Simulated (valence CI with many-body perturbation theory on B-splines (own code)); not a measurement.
E1 transitions of Cf66+

Level of theory: relativistic CI+MBPT: four valence electrons over a frozen Dirac-Fock core [Ar] 3d10, a basis of 11 s, 11 p, 9 d, 7 f, 5 g, 2 h, 1 i functions for each j, with the one-electron correlation potential Σ1 (screened to all orders), the two-electron term Σ2, the three-electron term Σ3, Breit, model QED; selected single and double excitations, second order for the rest (own B-spline code, finite nucleus).

No measured spectrum was set against this ion. As an estimate, large intervals hold to a few tenths of a per cent, small ones and those within an open d or f shell to about a per cent.

Lines 201 to 246 of 246 in falling wavelength, among levels below 105.87 Ry, chosen from the strongest by gf and those to the six lowest levels. Wavelengths and rates use the calculated energies. Electric multipoles are in the length gauge, E1 and E2 with the static RPA response of the core. Weak lines are less certain than strong ones. Lines between different terms over intervals too small for the method are left out, as are lines whose strength nearly cancels. The highest levels of a list are the least certain.

Levels are named by their leading jj configuration (3d3/2^4 stands for four electrons in 3d with j = 3/2), which in mixed levels can hold well under half, so a name can repeat and another be missing. Letters in brackets count levels of one name in rising energy.

```csv
λ vac (Å),Upper,Lower,A (s⁻¹),S (a.u.)
17.54,(4s 4p1/2 4p3/2 4d5/2) J=1 [a],(4s^2 4p1/2 4d3/2) J=2,4.50e+10,3.60e-04
17.48,(4s 4p1/2 4p3/2 4d5/2) J=2 [b],(4s^2 4p1/2 4d3/2) J=2,1.10e+12,1.45e-02
17.34,(4s^2 4d3/2^2) J=2,(4s^2 4p1/2 4d3/2) J=2,8.83e+12,1.13e-01
17.32,(4s 4p1/2 4p3/2 4d5/2) J=3 [c],(4s^2 4p1/2 4d3/2) J=2,1.09e+09,1.95e-05
17.22,(4s 4p1/2 4p3/2 4d5/2) J=1 [b],(4s^2 4p1/2 4d3/2) J=2,2.71e+09,2.05e-05
17.21,(4s 4p1/2 4p3/2 4d3/2) J=1 [d],(4s 4p1/2^2 4p3/2) J=2,6.38e+10,4.81e-04
17.13,(4s 4p1/2 4p3/2 4d3/2) J=2 [d],(4s 4p1/2^2 4p3/2) J=2,4.52e+11,5.61e-03
17.01,(4s 4p1/2 4p3/2 4d5/2) J=1 [c],(4s^2 4p1/2 4d3/2) J=2,6.56e+09,4.78e-05
16.96,(4s 4p1/2 4p3/2 4d5/2) J=2 [c],(4s^2 4p1/2 4d3/2) J=2,1.27e+10,1.53e-04
16.92,(4s 4p1/2 4p3/2 4d5/2) J=3 [d],(4s^2 4p1/2 4d3/2) J=2,3.34e+09,5.58e-05
16.86,(4s 4p1/2 4p3/2 4d5/2) J=2 [d],(4s^2 4p1/2 4d3/2) J=2,2.01e+07,2.37e-07
16.66,(4s 4p1/2 4p3/2 4d5/2) J=2 [a],(4s 4p1/2^2 4p3/2) J=1,6.82e+09,7.78e-05
16.31,(4s 4p1/2 4p3/2 4d5/2) J=1 [a],(4s 4p1/2^2 4p3/2) J=1,3.39e+11,2.18e-03
16.26,(4s 4p1/2^2 4f5/2) J=2,(4s^2 4p1/2 4p3/2) J=2,1.28e+10,1.35e-04
16.26,(4s 4p1/2 4p3/2 4d5/2) J=2 [b],(4s 4p1/2^2 4p3/2) J=1,9.56e+10,1.01e-03
16.21,(4s 4p1/2^2 4f5/2) J=3,(4s^2 4p1/2 4p3/2) J=2,1.66e+09,2.45e-05
16.20,(4s 4p1/2 4p3/2 4d5/2) J=2 [a],(4s 4p1/2^2 4p3/2) J=2,6.70e+10,7.03e-04
16.13,(4s^2 4d3/2^2) J=2,(4s 4p1/2^2 4p3/2) J=1,5.96e+10,6.18e-04
16.13,(4s 4p1/2^2 4f5/2) J=2,(4s^2 4p1/2 4p3/2) J=1,3.33e+09,3.45e-05
16.03,(4s 4p1/2 4p3/2 4d5/2) J=1 [b],(4s 4p1/2^2 4p3/2) J=1,5.58e+10,3.40e-04
16.03,(4s 4p1/2 4p3/2 4d5/2) J=3 [a],(4s 4p1/2^2 4p3/2) J=2,1.80e+11,2.56e-03
16.01,(4s^2 4p3/2 4d5/2) J=2,(4s^2 4p1/2 4p3/2) J=2,1.39e+10,1.41e-04
15.90,(4s 4p1/2 4p3/2 4d5/2) J=3 [b],(4s 4p1/2^2 4p3/2) J=2,9.29e+10,1.29e-03
15.88,(4s^2 4d3/2^2) J=0,(4s 4p1/2^2 4p3/2) J=1,1.58e+11,3.13e-04
15.88,(4s^2 4p3/2 4d5/2) J=2,(4s^2 4p1/2 4p3/2) J=1,6.82e+09,6.74e-05
15.87,(4s 4p1/2 4p3/2 4d5/2) J=1 [a],(4s 4p1/2^2 4p3/2) J=2,6.22e+09,3.68e-05
15.85,(4s 4p1/2 4p3/2 4d5/2) J=1 [c],(4s 4p1/2^2 4p3/2) J=1,5.30e+09,3.13e-05
15.83,(4s 4p1/2 4p3/2 4d5/2) J=0,(4s 4p1/2^2 4p3/2) J=1,5.83e+11,1.14e-03
15.82,(4s 4p1/2 4p3/2 4d5/2) J=2 [b],(4s 4p1/2^2 4p3/2) J=2,8.56e+10,8.36e-04
15.81,(4s 4p1/2 4p3/2 4d5/2) J=2 [c],(4s 4p1/2^2 4p3/2) J=1,6.94e+08,6.76e-06
15.72,(4s 4p1/2 4p3/2 4d5/2) J=2 [d],(4s 4p1/2^2 4p3/2) J=1,6.76e+10,6.48e-04
15.70,(4s^2 4d3/2^2) J=2,(4s 4p1/2^2 4p3/2) J=2,2.58e+10,2.46e-04
15.69,(4s 4p1/2 4p3/2 4d5/2) J=3 [c],(4s 4p1/2^2 4p3/2) J=2,1.15e+11,1.54e-03
15.67,(4s^2 4p3/2 4d5/2) J=3,(4s^2 4p1/2 4p3/2) J=2,1.30e+10,1.73e-04
15.60,(4s 4p1/2 4p3/2 4d5/2) J=1 [b],(4s 4p1/2^2 4p3/2) J=2,7.31e+10,4.11e-04
15.56,(4s^2 4p3/2 4d5/2) J=1,(4s^2 4p1/2 4p3/2) J=2,5.01e+10,2.80e-04
15.53,(4s 4p1/2^2 4f7/2) J=3,(4s^2 4p1/2 4p3/2) J=2,1.38e+09,1.79e-05
15.44,(4s^2 4p3/2 4d5/2) J=1,(4s^2 4p1/2 4p3/2) J=1,1.37e+10,7.45e-05
15.43,(4s 4p1/2 4p3/2 4d5/2) J=1 [c],(4s 4p1/2^2 4p3/2) J=2,6.08e+09,3.31e-05
15.39,(4s 4p1/2 4p3/2 4d5/2) J=2 [c],(4s 4p1/2^2 4p3/2) J=2,8.99e+09,8.09e-05
15.36,(4s 4p1/2 4p3/2 4d5/2) J=3 [d],(4s 4p1/2^2 4p3/2) J=2,4.12e+10,5.16e-04
15.31,(4s 4p1/2 4p3/2 4d5/2) J=2 [d],(4s 4p1/2^2 4p3/2) J=2,1.44e+11,1.27e-03
11.66,(4s 4p1/2 4p3/2^2) J=1 [a],(4s^2 4p1/2^2) J=0,3.98e+09,9.35e-06
11.62,(4s 4p1/2 4p3/2^2) J=1 [b],(4s^2 4p1/2^2) J=0,4.35e+09,1.01e-05
10.89,(4s^2 4p3/2 4d3/2) J=1,(4s^2 4p1/2^2) J=0,5.94e+07,1.14e-07
10.01,(4s^2 4p3/2 4d5/2) J=1,(4s^2 4p1/2^2) J=0,4.01e+09,5.96e-06
```

The calculation behind this took 3.1 min of wall time on one thread of Arm Neoverse V2. The host was shared with other jobs, which can slow a run.
